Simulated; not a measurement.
`C[O][SbH][NH2]` + SiH₄ → `C[O][SbH][SiH3]` + NH₃  (formal exchange of groups at the Sb–N bond)

Isolated molecules relaxed with PBE0-D4/def2-TZVP; ΔE leaves out vibrations. CCSD(T)/CBS is the MP2 limit (def2-TZVPP, def2-QZVPP) plus CCSD(T) − MP2 in def2-TZVPP, frozen cores. This one scheme is used for every species. DFT in def2-TZVPP. B3LYP here is the variant with VWN-RPA as its local correlation; programs differ in this. def2 core potentials past Kr. For Sb outer-core shells are correlated without core-valence functions, which leaves a few kJ/mol of doubt a bond. Each species was taken in one conformer, which may not be the lowest.

`C[O][SbH][NH2]`:

```xyz
10

C     1.237   -1.095    0.504
O     0.070   -1.082   -0.276
Sb   -1.460    0.000    0.358
N    -1.050    1.802   -0.440
H     1.893   -1.886    0.129
H     1.788   -0.147    0.442
H     1.038   -1.302    1.566
H    -2.341   -0.487   -1.024
H    -0.705    1.798   -1.391
H    -0.471    2.401    0.130
```

SiH₄:

```xyz
5

Si    0.000    0.000    0.000
H    -1.031    0.532    0.926
H     0.744    1.129   -0.613
H    -0.657   -0.797   -1.066
H     0.943   -0.864    0.754
```

`C[O][SbH][SiH3]`:

Z-matrix (Å, degrees):
```
C
O 1 1.405
H 1 1.099 2 112.0
H 1 1.099 2 112.8 3 122.2
H 1 1.094 2 107.9 3 -118.8
Sb 2 1.981 1 117.0 3 -69.0
Si 6 2.580 2 90.6 1 162.6
H 6 1.725 2 95.8 1 72.6
H 7 1.486 6 109.5 2 74.7
H 7 1.484 6 110.7 2 -46.4
H 7 1.489 6 108.4 2 -166.9
```

NH₃:

Cartesian coordinates in Å:
```
N 0.259 -0.088 -0.069
H -0.357 -0.067 -0.872
H -0.172 -0.692 0.620
H 0.270 0.847 0.321
```

**Question.** Is it downhill or uphill in electronic energy at CCSD(T)/CBS, and by how much? (Estimate.)

**Answer.** Computed: Downhill: ΔE = -4.7 kcal/mol.

**Question.** What do these levels give: B3LYP-D4, ωB97X-V, PBE0, HF/def2-TZVPP, MP2/def2-TZVPP, SCS-MP2/def2-TZVPP? (Best estimate.)

**Answer.** The program gave: B3LYP-D4 -4.7, ωB97X-V -3.7, PBE0 -6.6, HF/def2-TZVPP -2.7, MP2/def2-TZVPP -3.6, SCS-MP2/def2-TZVPP -2.4 kcal/mol.

Largest T1 diagnostic among the species: 0.014.

In def2-TZVPP, CCSD(T) changes the Hartree–Fock value by −1.2 kcal/mol (the triples alone add +0.0 kcal/mol) and MP2 changes it by −0.9 kcal/mol. The D4 term adds −0.8 kcal/mol with B3LYP and −0.4 kcal/mol with PBE0; it sums over pairs of atoms, weighted by their polarisabilities, and B3LYP, whose exchange is more repulsive, gets the larger term.

Wall times of runs on species here (4 to 11 atoms): PBE0-D4/def2-TZVPP single point (4 runs), 0.45 to 3.5 s each on 2 to 4 threads; B3LYP-D4/def2-TZVPP single point (4 runs), 0.65 to 5.5 s each on 2 to 4 threads; PBE0-D4/def2-TZVP vibrational analysis (3 runs), 7.5 s to 2.7 min each on 2 to 4 threads; CCSD(T)/def2-QZVPP single point (2 runs), 10 to 12 s each on 2 threads; MP2/def2-QZVPP single point (2 runs), 17 to 25 s each on 4 threads; CCSD(T)/def2-TZVPP single point (4 runs), 1 s to 4.2 min each on 2 to 4 threads. They ran on AMD EPYC 7R13 or Arm Neoverse V1 (where recorded). Some hosts were shared with other jobs. The program was a development build.
